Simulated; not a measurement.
A set of 12 reactions (redistribution), with CCSD(T)/CBS values in kJ/mol:

```csv
reaction,ΔE
`NB(F)Cl` + `C[SiH2][GeH2][SH]` → `NB(S)Cl` + `C[SiH2][GeH2][F]`,72.0
`N[CH2][GeH2][NH2]` + `C[SiH]1N=C1F` → `[CH3][GeH2][CH2]N` + `N[SiH]1N=C1F`,-54.6
`[SiH3][CH](Cl)[AlH][SH]` + `CBNC[SiH3]` → `[SiH3]C[NH][AlH][SH]` + `CBC([SiH3])Cl`,53.0
`C[O][SnH]([F])[O]C` + `NB(F)F` → `C[O][SnH]([NH2])[F]` + `COB(F)F`,1.7
`COBF` + `BSC(=C)Cl` → `COB(F)Cl` + `BSC=C`,-147.7
`B[CH](O)[GeH3]` + `C/C=C(\O)[SiH3]` → `B/C(O)=C/C` + `O[CH]([SiH3])[GeH3]`,-12.1
`C[O][W](=[NH])(=[NH])[O]C` + `Cl[SiH2][SeH]` → `C[O][W](=[NH])(=[NH])[Cl]` + `CO[SiH2][SeH]`,-35.7
`CSB(F)F` + `C=[CH][SnH3]` → `C=CB(F)F` + `C[S][SnH3]`,-34.8
`[Cl][SnH]([Cl])[Cl]` + `CCOB(C)F` → `[CH3][Sn]([Cl])([Cl])[Cl]` + `CCOBF`,-0.6
`O[SiH2]S[SiH](Cl)Cl` + `C[O][GeH3]` → `Cl[SiH](Cl)[O][GeH3]` + `CS[SiH2]O`,-106.0
`NB(N)S` + `C[O][W]([NH2])(=[O])=[S]` → `COB(N)S` + `[NH2][W]([NH2])(=[O])=[S]`,9.0
`[F][In]([Cl])[O][SiH3]` + `C=[CH][GaH][F]` → `C=[CH][In]([F])[Cl]` + `[F][GaH][O][SiH3]`,-42.5
```

Isolated molecules relaxed with PBE0-D4/def2-TZVP; ΔE leaves out vibrations. CBS: MP2 limit from def2 TZ/QZ plus the TZ coupled-cluster correction, frozen cores. This one scheme is used for every species. Double bonds are as drawn, so ΔE can hold a change between cis and trans. DFT in def2-TZVPP. B3LYP here is the variant with VWN-RPA as its local correlation; programs differ in this. Elements past krypton have def2 core potentials. For Ga, Ge, In, Se, Sn, W outer-core shells are correlated without core-valence functions, which leaves a few kJ/mol of doubt a bond. Scalar relativity is left out up to krypton. One conformer a species, not always the lowest. Close contacts that the SMILES don't draw, and that count in the energies: Al···Cl 2.52 Å in `[SiH3][CH](Cl)[AlH][SH]`.

Problem. Give the mean, mean absolute and largest difference (level minus CCSD(T)/CBS, kJ/mol) for: PBE-D4, r2SCAN-D4, PBE0-D4, B3LYP-D4, ωB97M-V, B2PLYP, PBE, B3LYP, HF/def2-TZVPP, SCS-MP2/def2-TZVPP, CCSD/def2-TZVPP, HF/def2-QZVPP, MP2/def2-QZVPP, MP2/CBS(def2). (An estimate is asked.)

Solution. Computed: 
```
             level  mean  mean absolute  largest
            PBE-D4   5.4            6.6     17.5
         r2SCAN-D4   2.3            3.7      9.0
           PBE0-D4   3.1            4.1     11.3
          B3LYP-D4   0.8            2.5     -6.1
           ωB97M-V   1.1            2.6      8.0
            B2PLYP  -0.5            1.9     -6.1
               PBE   5.0            6.4     14.3
             B3LYP   0.2            2.5      6.1
     HF/def2-TZVPP  -6.0            9.0    -20.9
SCS-MP2/def2-TZVPP  -2.1            3.5     -8.5
   CCSD/def2-TZVPP  -1.3            3.1     -7.5
     HF/def2-QZVPP  -6.4            9.1    -21.2
    MP2/def2-QZVPP  -1.7            3.1    -10.4
     MP2/CBS(def2)  -1.5            2.7     -9.8
```

The largest T1 diagnostic in the set is 0.022, for `[NH2][W]([NH2])(=[O])=[S]` (customary mark 0.02).

CCSD(T)/CBS is a level of theory with its own doubt, and the functionals carry their triple-zeta basis error, so these figures describe this set and don't rank the functionals.

Wall-clock times of runs on species here (5 to 15 atoms): PBE-D4/def2-TZVPP single point (48 runs), 1.2 to 8 s each on 2 to 4 threads, plus one NVIDIA H100 GPU for 6 of the runs; B3LYP-D4/def2-TZVPP single point (48 runs), 2.2 to 9.5 s each on 2 to 4 threads, plus one NVIDIA H100 GPU for 6 of the runs; B97M-V/def2-TZVPP single point (36 runs), 3.7 to 16 s each on 2 to 4 threads, plus one NVIDIA H100 GPU for 3 of the runs; MP2/def2-QZVPP single point (47 runs), 3.9 to 49 s each on 2 to 4 threads, plus one NVIDIA H100 GPU for 6 of the runs; PBE0-D4/def2-TZVP relaxation (48 runs), 8 s to 2.2 min each on 2 to 4 threads, plus one NVIDIA H100 GPU for 8 of the runs; PBE0-D4/def2-TZVP vibrational analysis (35 runs), 29 s to 4 min each on 2 to 4 threads, plus one NVIDIA H100 GPU for 4 of the runs. They ran on various AMD EPYC, Arm Neoverse and Intel Xeon processors (where recorded). Some hosts and some GPUs were shared with other jobs. The program was a development build.
